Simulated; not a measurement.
Results of a calculation; reference values are marked as such.
Dispersion coefficients C6 (hartree bohr^6) between ground-configuration atoms and ions, from the Casimir-Polder integral (3/pi) of alpha_A(iw) alpha_B(iw). Code: a radial shooting solver on a logarithmic mesh with Libxc functionals. Model: non-relativistic Kohn-Sham, LB94 model potential, spin-polarised, spherical densities, point nucleus. Response by self-consistent Sternheimer equations with the Hartree and adiabatic LDA kernel. For heavy and open-shell atoms this level of theory can miss by tens of per cent.

\begin{tabular}{lrrrrrrrr}
C6 & Hg & Tl+ & Pb2+ & Bi3+ & At5+ & Rn6+ & Fr7+ & Ra8+ \\ \hline
Hg & 390.9 &  &  &  &  &  &  &  \\
Tl+ & 271.2 & 191.4 &  &  &  &  &  &  \\
Pb2+ & 204.8 & 146.2 & 112.6 &  &  &  &  &  \\
Bi3+ & 162.2 & 116.9 & 90.56 & 73.16 &  &  &  &  \\
At5+ & 111.0 & 81.00 & 63.33 & 51.52 & 36.65 &  &  &  \\
Rn6+ & 94.51 & 69.29 & 54.36 & 44.35 & 31.68 & 27.43 &  &  \\
Fr7+ & 81.57 & 60.06 & 47.26 & 38.65 & 27.71 & 24.03 & 21.07 &  \\
Ra8+ & 71.19 & 52.62 & 41.52 & 34.02 & 24.47 & 21.25 & 18.66 & 16.53 \\
\end{tabular}

Static polarisabilities (bohr^3): Hg ([Hg]) 42.17, Tl+ ([Hg]) 25.11, Pb2+ ([Hg]) 17.25, Bi3+ ([Hg]) 12.77, At5+ ([Hg]) 7.952, Rn6+ ([Hg]) 6.535, Fr7+ ([Hg]) 5.473, Ra8+ ([Hg]) 4.653. The combination rule 2 Ca Cb / ((alpha_b/alpha_a) Ca + (alpha_a/alpha_b) Cb) gives 24.02 for Rn6+-Fr7+, against 24.03 from the integral.

Cost: 8 timed runs behind this took 1.7 to 2 s of wall time each (median 1.8 s), on one thread (processor not recorded).
